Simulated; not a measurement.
The numbers below are computed, except where a source is named.
Th27+, 63 electrons, occupied as [Kr] 4d10 4f14 5s2 5p1.

Code: a radial shooting solver on a logarithmic mesh with Libxc functionals. Model: scalar-relativistic Kohn-Sham, PBE, spin-polarised, spherical densities, finite nucleus; open shells are filled with parallel spins first (spin-orbit coupling, left out, can overturn this in heavy ions); Fermi nuclear charge, rms radius 5.7848 fm.

Energy parts (eV):
| part | energy |
|---|---|
| total | -710934.41 |
| kinetic | 828975.89 |
| electron-nucleus | -1747145.76 |
| Hartree | 218830.90 |
| exchange-correlation | -11595.44 |

Orbitals (lengths in bohr, moments of r in powers of bohr):
orbital  occ.  eigenvalue (eV)       <r^4>
1s up       1        -110642.2   2.202e-07
1s down     1        -110641.9   2.202e-07
2s up       1        -21104.97  0.00003043
2s down     1        -21104.81  0.00003043
2p up       3        -17793.15  0.00002709
2p down     3        -17792.89  0.00002709
3s up       1        -5810.772    0.001072
3s down     1        -5810.575    0.001071
3p up       3        -4884.743    0.001255
3p down     3        -4884.523    0.001255
3d up       5        -4053.560   0.0009640
3d down     5        -4053.345   0.0009640
4s up       1        -1965.092     0.02137
4s down     1        -1964.704     0.02135
4p up       3        -1659.438     0.02887
4p down     3        -1659.000     0.02882
4d up       5        -1342.571     0.03525
4d down     5        -1342.056     0.03514
4f up       7        -1004.456     0.03754
4f down     7        -1003.898     0.03731
5s up       1        -902.9367      0.2885
5s down     1        -900.3661      0.2882
5p up       1        -793.7414      0.3997
5p down     0        -791.0681      0.4000

The highest occupied level is 5p up at -793.74 eV. Spin moment in Bohr magnetons: 1. For comparison, the ionisation energy in NIST's Atomic Spectra Database is 870 eV (theoretical). In exact Kohn-Sham theory the highest level is minus the ionisation energy, but local and semilocal functionals leave it too shallow, through self-interaction and a potential that decays too fast; potentials with the right tail come closer. The spin density at the nucleus is -23.82 e/bohr^3 (1s -9.91, 2s 3.07, 3s 3.85, 4s -0.60, 5s -20.24). The density falls to 0.001 e/bohr^3 at r = 1.44 bohr.

Timing: the run behind this needed 0.25 s (wall time) on one thread (processor not recorded).
